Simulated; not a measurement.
Reactions of `CN1CBC1`.

Computed with an electronic-structure code on PBE0-D4/def2-TZVP structures; ΔE is electronic, products minus reactants. CCSD(T)/CBS adds triple-zeta CCSD(T) − MP2 to the extrapolated MP2 energy (def2 sets, frozen cores). This one scheme is used for every species, atoms too. No spin–orbit coupling; open shells (•) take unrestricted orbitals. Spin–orbit coupling would lower the free atoms: a little for B, C. One conformer a species, not always the lowest.

Order these by ΔE at CCSD(T)/CBS, lowest first. (An estimate is asked.)
A. `CN1CBC1` → `BNC(=C)C`
B. `CN1CBC1` → B• + 3 C• + 8 H• + N•
C. `CN1CBC1` → `NCC1BC1`
D. `CN1CBC1` → `BNCC=C`

A (-51.4 kcal/mol), D (-43.9 kcal/mol), C (+2.3 kcal/mol), B (+1186.5 kcal/mol).

Largest T1 diagnostic: 0.014, for B•.

Wall times of runs on species here: PBE0-D4/def2-TZVP vibrational analysis (2 runs), 2.7 to 2.8 min each. They ran on 4 threads of Arm Neoverse V1 (where recorded). Some shared hosts; development build.
